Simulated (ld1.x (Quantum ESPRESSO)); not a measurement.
**Zn: TM pseudisation with PBE, scalar-relativistic reference atom.**

zinc (Zn), norm-conserving Troullier–Martins (Kleinman–Bylander form), made with ld1.x (Quantum ESPRESSO) 7.5 (PBE, scalar-relativistic). Core [Ne], reference 3s2 3p6 3d10 4s2 4p0. Waves: 3p (bound): rc 0.75 bohr; 3d (bound): rc 1.45 bohr; 3s (bound): rc 0.80 bohr. Local part: the s channel. Core correction: none.

Occupied shells without a wave of their own: 4s. They enter only through the test configuration that unscreens the potential.

All-electron outer shells of the reference configuration (PBE, scalar-relativistic, ld1.x):

```json
{"shell": "2s", "level (eV)": "-1158.33", "outermost node (bohr)": "0.07", "outermost maximum (bohr)": "0.19"}
{"shell": "2p", "level (eV)": "-1004.03", "outermost node (bohr)": "–", "outermost maximum (bohr)": "0.15"}
{"shell": "3s", "level (eV)": "-129.23", "outermost node (bohr)": "0.28", "outermost maximum (bohr)": "0.59"}
{"shell": "3p", "level (eV)": "-83.40", "outermost node (bohr)": "0.25", "outermost maximum (bohr)": "0.59"}
{"shell": "3d", "level (eV)": "-10.14", "outermost node (bohr)": "–", "outermost maximum (bohr)": "0.57"}
{"shell": "4s", "level (eV)": "-5.98", "outermost node (bohr)": "0.85", "outermost maximum (bohr)": "2.09"}
{"shell": "4p", "level (eV)": "-1.12", "outermost node (bohr)": "0.92", "outermost maximum (bohr)": "3.08"}
```

Question: Does the generator finish with these settings?

Answer: Yes, a potential is produced.

Question: Estimate the cutoffs (Ry, on a coarse ladder) from which the occupation-weighted sum of valence levels, in a spherical-Bessel basis at the reference potential, stays within 10 and 1 mRy of its value at 400 Ry.

Answer: 260 Ry and over 300 Ry.

Question: Does the potential have ghost states?

Answer: No extra level below or beside the all-electron valence levels (p, d, s, f tested).

Question: Which valence shell sets the plane-wave cutoff?

Answer: 3s: its level needs 300 Ry to come within 1 mRy, against 200 Ry for 3p.

Question: Tests: 3s2 3p6 3d10 4s1 4p0; 3s2 3p6 3d10 4s0 4p0; 3s2 3p6 3d9 4s0 4p0; 3s1 3p6 3d10 4s2 4p0; 3s2 3p6 3d10 4s0 4p2; 3s2 3p6 3d9 4s2 4p1; 3s2 3p6 3d10 4s1 4p1. Which has the largest error in its energy relative to the reference configuration, and how large is it?

Answer: 3s2 3p6 3d9 4s0 4p0, with -768 meV (all-electron minus pseudo) on +68.86 eV.

Cost: the run behind this took 2 s on one thread (processor not recorded).
